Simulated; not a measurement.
(iPr2Al-mu-Cl)2 (C12H28Al2Cl2). Total charge 0; singlet. Geometry r2SCAN-D4/def2-SVP.

```xyz
44

Al    1.3057    0.2878   -0.7446
C     1.6917    2.2087   -0.9210
C     1.5760    2.6703   -2.3816
C     3.0767    2.5386   -0.3430
C     2.5070   -1.1622   -1.3219
C     3.5838   -1.4161   -0.2518
C     1.8315   -2.4733   -1.7406
Cl   -0.8845   -0.0882   -1.4797
Al   -1.5900   -0.2783    0.7429
C    -2.2577   -2.1019    1.0470
C    -1.3173   -3.2194    0.5817
C    -3.6570   -2.2568    0.4286
C    -2.5267    1.3718    1.2601
C    -2.8662    1.3255    2.7596
C    -1.8001    2.6714    0.8957
Cl    0.6290   -0.1332    1.4599
H     0.9336    2.7565   -0.3284
H     2.2940    2.1433   -3.0364
H     0.5676    2.4993   -2.7957
H     1.7916    3.7506   -2.4837
H     3.3011    3.6194   -0.4172
H     3.1644    2.2627    0.7223
H     3.8817    2.0118   -0.8868
H     3.0187   -0.7402   -2.2143
H     4.1297   -0.4993    0.0324
H     3.1417   -1.8326    0.6708
H     4.3375   -2.1451   -0.6037
H     2.5733   -3.2109   -2.0998
H     1.0915   -2.3298   -2.5457
H     1.3013   -2.9406   -0.8924
H    -2.3664   -2.1844    2.1499
H    -0.3241   -3.1526    1.0564
H    -1.7272   -4.2196    0.8156
H    -1.1617   -3.1837   -0.5110
H    -4.3709   -1.5017    0.8013
H    -4.0908   -3.2501    0.6490
H    -3.6255   -2.1634   -0.6723
H    -3.4843    1.3471    0.6971
H    -3.4588    2.2064    3.0698
H    -1.9522    1.3252    3.3813
H    -3.4499    0.4297    3.0342
H    -0.8318    2.7501    1.4213
H    -1.5943    2.7459   -0.1853
H    -2.3917    3.5615    1.1800
```

Single mean-field runs in def2-TZVP are fitted with def2-universal-jkfit.

(1) Estimate the orbital energies around the gap (eV) with HF/6-31G, PBE-D4/def2-TZVP, PBE0-D4/def2-SVP, PBE0-D4/def2-TZVP, ωB97M-V/def2-TZVP.

## Answers

(1) 
```tsv
orbital	HF/6-31G	PBE-D4/def2-TZVP	PBE0-D4/def2-SVP	PBE0-D4/def2-TZVP	ωB97M-V/def2-TZVP
HOMO−9	-12.89	-8.08	-9.47	-9.48	-11.81
HOMO−8	-12.84	-8.02	-9.42	-9.42	-11.75
HOMO−7	-12.80	-7.97	-9.35	-9.36	-11.70
HOMO−6	-12.76	-7.95	-9.32	-9.34	-11.67
HOMO−5	-12.68	-7.89	-9.25	-9.27	-11.60
HOMO−4	-12.67	-7.84	-9.20	-9.22	-11.54
HOMO−3	-11.29	-6.80	-8.07	-8.07	-10.38
HOMO−2	-10.86	-6.52	-7.77	-7.77	-10.01
HOMO−1	-9.90	-5.66	-6.88	-6.86	-9.06
HOMO	-9.73	-5.57	-6.76	-6.76	-8.93
LUMO	3.24	-0.75	0.22	0.06	1.63
LUMO+1	3.96	-0.41	0.77	0.41	1.87
LUMO+2	4.44	-0.03	1.20	0.79	2.26
LUMO+3	4.62	0.25	1.42	1.10	2.63
LUMO+4	4.90	0.35	1.66	1.27	2.85
LUMO+5	5.39	0.51	1.69	1.35	2.89
```

Time and hardware: 5 timed runs behind this (inputs of 44 atoms) took 2.1 to 13 s of wall time each (median 4.7 s), on one NVIDIA H100 GPU, with 2 threads of AMD EPYC 7R13. Of these: PBE0-D4/def2-SVP single point, 3.5 s; PBE0-D4/def2-TZVP single point, 4.7 s; PBE-D4/def2-TZVP single point, 4.9 s; wB97M-V/def2-TZVP single point, 13 s. Launch command: `dft run in.yaml --threads 2 --pin off --events-out ev --progress --plain --max-ram 32768MiB --backend cuda --devices 0, --max-vram 18GiB`. The times give a sense of scale, and aren't a controlled comparison. The hosts and some GPUs were shared, so the times are rough. The program was a development build.
